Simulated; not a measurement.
Reaction (formal exchange of groups at a C–C bond): `C=C(CCl)[SiH2]F` + CH₄ → `C=C(C)[SiH2]F` + `CCl`

Calculated with an electronic-structure code (gas phase, PBE0-D4/def2-TZVP geometries, no zero-point term in ΔE). CCSD(T)/CBS adds triple-zeta CCSD(T) − MP2 to the extrapolated MP2 energy (def2 sets, frozen cores). This one scheme is used for every species. Functionals use def2-TZVPP. One conformer a species, not always the lowest.

Q: Is it downhill or uphill in electronic energy at CCSD(T)/CBS, and by how much? (Best estimate.)

A: Computed: Uphill: ΔE = +3.0 kcal/mol.

Q: What do these levels give: B2PLYP, r2SCAN, PBE0, MP2/def2-TZVPP, MP2/def2-QZVPP, MP2/CBS(def2)? (Estimate.)

A: Computed: B2PLYP 2.4, r2SCAN 2.8, PBE0 1.7, MP2/def2-TZVPP 3.6, MP2/def2-QZVPP 3.6, MP2/CBS(def2) 3.6 kcal/mol.

Largest T1 diagnostic among the species: 0.011.

In def2-TZVPP, CCSD(T) changes the Hartree–Fock value by +2.4 kcal/mol (the triples alone add +0.6 kcal/mol) and MP2 changes it by +3.0 kcal/mol. The D4 term adds +1.5 kcal/mol with B3LYP and +0.8 kcal/mol with PBE0; it sums over pairs of atoms, weighted by their polarisabilities, and B3LYP, whose exchange is more repulsive, gets the larger term.

B3LYP here is the variant with VWN-RPA as its local correlation; programs differ in this.

Wall-clock times of runs on species here (5 to 12 atoms): PBE0-D4/def2-TZVPP single point (4 runs), 0.25 to 2.4 s each on 2 to 4 threads, plus one NVIDIA H100 GPU for one of the runs; CCSD(T)/def2-QZVPP single point (2 runs), 4.8 to 28 s each on 2 threads. They ran on AMD EPYC 7R13 or Arm Neoverse V2 (where recorded). Some hosts and some GPUs were shared with other jobs. The program was a development build.
